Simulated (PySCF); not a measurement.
Isomers C₄H₅Br:

A. SMILES C=C1C[C@H]1Br
B. `InChI=1S/C4H5Br/c5-4-2-1-3-4/h2H,1,3H2`
C. SMILES C(=C/C=C)/Br
D. SMILES C1=C(Br)[C@H]1C

Spectrum 1. ¹H NMR (500 MHz, computed): δ 7.05 (dtd, J = 18.7, 11.8, 1.5 Hz, 1H), 6.49 (ddd, J = 11.7, 9.1, 1.0 Hz, 1H), 6.07 (dq, J = 9.1, 1.6 Hz, 1H), 5.65 (dtd, J = 11.9, 1.9, 1.0 Hz, 1H), 5.59 (dt, J = 18.7, 1.6 Hz, 1H). ¹³C{¹H} NMR (computed): δ 142.5 (CH), 139.8 (CH), 130.0 (CH), 129.1 (CH2).

Spectrum 2. ¹H NMR (500 MHz, computed): δ 6.29 (tt, J = 1.9, 1.1 Hz, 1H), 2.74 (m, 2H), 2.57 (m, 2H). ¹³C{¹H} NMR (computed): δ 147.5 (CH), 141.4 (C), 41.5 (CH2), 30.7 (CH2).

Spectrum 3. ¹H NMR (500 MHz, computed): δ 7.33 (d, J = 2.0 Hz, 1H), 2.04 (qd, J = 5.5, 2.0 Hz, 1H), 1.17 (d, J = 5.5 Hz, 3H). ¹³C{¹H} NMR (computed): δ 138.2 (C), 124.0 (CH), 26.3 (CH), 23.8 (CH3).

Spectrum 4. ¹H NMR (500 MHz, computed): δ 6.22 (td, J = 3.7, 1.5 Hz, 1H), 6.04 (q, J = 2.7 Hz, 1H), 3.15 (m, 1H), 1.72 (m, 1H), 1.35 (dtd, J = 12.7, 4.2, 3.1 Hz, 1H). ¹³C{¹H} NMR (computed): δ 140.9 (C), 118.0 (CH2), 27.7 (CH), 17.4 (CH2).

[PySCF 2.14: NMR shieldings at PBE0/pcSseg-1/GIAO; B3LYP/pcJ-1 (pcSseg-1 on Br) coupling constants (spin–dipole term left out of most H,H and C,H couplings); PBE0-D3(BJ)/def2-SVP structure; a single conformation; relativity neglected; no solvent model; one averaged value for each set of equivalent atoms]

Chemical shifts δ = σref − σ; TMS for ¹H (σref 31.27) and ¹³C (σref 184.41), all at this level. Multiplet labels drop J under 1 Hz and among equivalent protons, and merge close values. Unscaled 3J(H,H) run several per cent high. Shifts are as computed. Against solution values, carbons near 30 ppm lie about +2 ppm off and those near 130 ppm about +5 ppm; carbons on Br a further +13 ppm. Of 1211 compounds with measured shifts, 218 miss one by over three times the rms of a fit or turn the order of signals round; such compounds aren't used in these exercises. Spin–orbit coupling, which shields carbons bonded to Br, is absent.

Which spectrum belongs to which compound?

Results:

1–C, 2–B, 3–D, 4–A.

- Spectrum 1 (C): 4 ¹³C signals; δC 142.5 is an alkene CH; δC 139.8 is an alkene CH.
- Spectrum 2 (B): 4 ¹³C signals; δC 147.5 is an alkene CH; δC 141.4 is a fully substituted alkene carbon.
- Spectrum 3 (D): 4 ¹³C signals; δC 138.2 is a fully substituted alkene carbon; δC 124.0 is an alkene CH.
- Spectrum 4 (A): 4 ¹³C signals; δC 140.9 is a fully substituted alkene carbon; δC 118.0 is a terminal =CH2 carbon.

Cost: 8 timed runs behind this (inputs of 10 atoms) took 11 to 51 s of wall time each (median 21 s), on one thread (processor not recorded).
